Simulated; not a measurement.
Results of a calculation; reference values are marked as such.
Task: Species: Fm2+. Configuration: [Rn] 5f11 7s1 (not the ground configuration). Level of theory: scalar-relativistic Kohn-Sham, PBEsol, spin-unpolarised, spherical densities, finite nucleus; Fermi nuclear charge, rms radius 5.89 fm (estimated from 0.836 A^(1/3) + 0.57 fm) (a radial shooting solver on a logarithmic mesh with Libxc functionals). Some entries of the table are withheld. Estimate them.

| orbital | occ. | eigenvalue (eV) | <r^2> (bohr^2) | r(max) (bohr) |
|---|---|---|---|---|
| 1s | 2 | -142536.7 | 0.0002051 | 0.006922 |
| 2s | 2 | -27561.82 | 0.003028 | 0.04226 |
| 2p | 6 | -22165.06 | (1) | 0.03708 |
| 3s | 2 | -7155.162 | 0.01944 | 0.1204 |
| 3p | 6 | -5685.099 | 0.02162 | 0.1253 |
| 3d | 10 | -4568.632 | (2) | 0.1029 |
| 4s | 2 | -1922.851 | 0.08813 | 0.2670 |
| 4p | 6 | -1444.253 | 0.1054 | 0.2895 |
| 4d | 10 | -1019.009 | 0.1140 | 0.2920 |
| 4f | 14 | -588.8374 | 0.1078 | 0.2495 |
| 5s | 2 | -457.9749 | 0.3588 | 0.5429 |
| 5p | 6 | -304.1789 | 0.4637 | 0.6081 |
| 5d | 10 | -158.3965 | 0.6248 | 0.6776 |
| 6s | 2 | -80.3903 | 1.716 | 1.135 |
| 6p | 6 | -44.3359 | 2.733 | 1.378 |
| 5f | 11 | -25.9621 | 1.381 | 0.8199 |
| 7s | 1 | -17.5428 | (3) | 2.773 |

Result: 
(1) 2p <r^2> (bohr^2): 0.002845
(2) 3d <r^2> (bohr^2): 0.01815
(3) 7s <r^2> (bohr^2): 10.65

Time and hardware: the run behind this took 0.13 s of wall time on one thread (processor not recorded).
